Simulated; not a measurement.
Two structures of C₂H₈OSi, singlet, reached by relaxing down either side of one saddle point (PBE0-D4/def2-TZVP). Energies are electronic, without zero-point energy. Program: an electronic-structure code. Basis: def2-TZVPP and def2-QZVPP. Cores are frozen in the correlated methods. Extrapolation: Hartree–Fock as exp(−7.88 √X), correlation as X^−2.97. First:

```tsv
atom	x (Å)	y (Å)	z (Å)
Si1	-0.1998	0.6674	0.0318
O2	0.2333	-0.9159	0.1546
C3	0.1890	-1.6188	1.3722
H4	-0.8275	-1.6505	1.7826
H5	0.6518	1.4953	0.9367
H6	-1.6150	0.8395	0.4760
C7	0.0161	1.1690	-1.7410
H8	0.8515	-1.1689	2.1214
H9	0.5194	-2.6433	1.1910
H10	-0.2568	2.2189	-1.8758
H11	-0.6167	0.5646	-2.3945
H12	1.0545	1.0427	-2.0549
```

Second:

Si1  (-0.894, 0.938, 0.216)
O2  (1.262, -1.590, 0.096)
C3  (1.231, -1.973, 1.229)
H4  (-1.561, -0.362, 0.500)
H5  (0.225, 1.104, 1.184)
H6  (-1.884, 2.017, 0.492)
C7  (-0.295, 1.033, -1.550)
H8  (0.611, -1.474, 1.999)
H9  (1.822, -2.848, 1.565)
H10  (0.185, 1.995, -1.745)
H11  (-1.129, 0.923, -2.248)
H12  (0.427, 0.238, -1.741)
(Å)

Which bonds change from the first to the second?

C₂H₈OSi (CO[SiH2]C) → CH₆Si ([CH3][SiH3]) + CH₂O ([CH2][O]); bonds formed: Si1–H4; bonds broken: Si1–O2, C3–H4.

Give the saddle point's structure and its height above each. (To be estimated.)

Computed: 79.48 kcal/mol above the first and 34.06 kcal/mol above the second (CCSD(T) at an estimated basis limit (MP2 extrapolated from triple and quadruple zeta, plus CCSD(T) − MP2 in triple zeta)).
```csv
atom,x (Å),y (Å),z (Å)
Si1,-0.2973,0.6915,0.3560
O2,1.3686,-0.6857,0.2810
C3,0.5166,-1.3573,0.9489
H4,-0.7662,-0.7238,0.9497
H5,0.5530,1.3999,1.3324
H6,-1.6829,1.2466,0.6170
C7,-0.1040,0.7699,-1.4869
H8,0.5708,-1.3888,2.0532
H9,0.0855,-2.2857,0.5291
H10,-0.6920,1.6100,-1.8676
H11,-0.4935,-0.1456,-1.9388
H12,0.9412,0.8692,-1.7740
```

No T1 diagnostic of these runs exceeds 0.016.

Labels in which every atom is bracketed show which atoms are joined, not bond orders.

For scale, one of the runs: CCSD(T)/def2-TZVPP, 247 basis functions, launched by `dft run in.yaml --threads 4 --pin off --events-out ev --progress --plain --max-ram 9574MiB`. The run took 2 min on 4 CPU threads of an Arm Neoverse V1 (shared host), with 5.1 GiB of host memory at its peak.
